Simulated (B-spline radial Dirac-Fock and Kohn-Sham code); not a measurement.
Calculated with an atomic code on a B-spline grid, using Dirac-Fock energy differences between relaxed states, corrected for Breit and QED terms. Free atoms and ions in their tabulated ground configurations, energies from the vacuum level.

Question: Order these levels by binding energy, lowest first.
A. Pm³⁺ 5p1/2
B. He 1s
C. Nb⁴⁺ 4d
D. Sb²⁺ 4d5/2
E. Pm 5p1/2
F. Pr³⁺ 5p3/2

Answer: B (23.45 eV), E (28.80 eV), C (49.37 eV), F (51.16 eV), A (56.85 eV), D (59.09 eV).

Question: Order these levels by binding energy, lowest first.
A. Si⁵⁺ 1s
B. Sn⁷⁺ 3s
C. Ir⁵⁺ 3d5/2
D. Ts 5p1/2
E. Gd⁺ 3d3/2
F. Lr⁵⁺ 4d3/2

Answer: D (893.3 eV), B (1013.0 eV), E (1236.0 eV), F (1269.8 eV), A (1962.9 eV), C (2120.8 eV).
